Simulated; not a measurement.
Program: an electronic-structure code. Geometries: PBE0-D4/def2-TZVP. ΔE: electronic, gas phase. CBS: MP2 limit from def2 TZ/QZ plus the TZ coupled-cluster correction, frozen cores. This one scheme is used for every species. Functionals use def2-TZVPP. B3LYP here is the variant with VWN-RPA as its local correlation; programs differ in this. Each species was taken in one conformer, which may not be the lowest.

`C=C[SiH2][SiH2]S` + `OBO` → `C=COBO` + `[SiH3][SiH2]S`  (substitution at a C–Si bond)

Is it downhill or uphill in electronic energy at CCSD(T)/CBS, and by how much? (Estimate.)

The program gave: Uphill: ΔE = +19.0 kcal/mol.

What do these levels give: r2SCAN-D4, ωB97M-V, r2SCAN, PBE0, B3LYP, MP2/def2-TZVPP, SCS-MP2/def2-TZVPP, CCSD(T)/def2-TZVPP, HF/def2-QZVPP, MP2/def2-QZVPP, HF/CBS(def2), CCSD/CBS(def2)? (Best estimate.)

The program gave: r2SCAN-D4 17.0, ωB97M-V 17.5, r2SCAN 16.6, PBE0 16.5, B3LYP 15.2, MP2/def2-TZVPP 19.9, SCS-MP2/def2-TZVPP 18.4, CCSD(T)/def2-TZVPP 18.0, HF/def2-QZVPP 14.4, MP2/def2-QZVPP 20.4, HF/CBS(def2) 14.4, CCSD/CBS(def2) 18.5 kcal/mol.

Largest T1 diagnostic among the species: 0.013.

The D4 term adds +1.8 kcal/mol with B3LYP and +1.1 kcal/mol with PBE0; it sums over pairs of atoms, weighted by their polarisabilities, and B3LYP, whose exchange is more repulsive, gets the larger term. In def2-TZVPP, CCSD(T) changes the Hartree–Fock value by +3.5 kcal/mol (the triples alone add +0.4 kcal/mol) and MP2 changes it by +5.4 kcal/mol.

Wall-clock times of runs on species here (6 to 13 atoms): PBE0-D4/def2-TZVPP single point (4 runs), 3.2 to 5.5 s each on 2 to 4 threads; PBE0-D4/def2-TZVP vibrational analysis (2 runs), 1.8 to 2.6 min each on 2 threads. They ran on various AMD EPYC and Arm Neoverse processors. The hosts were shared, so the times are rough. The program was a development build.
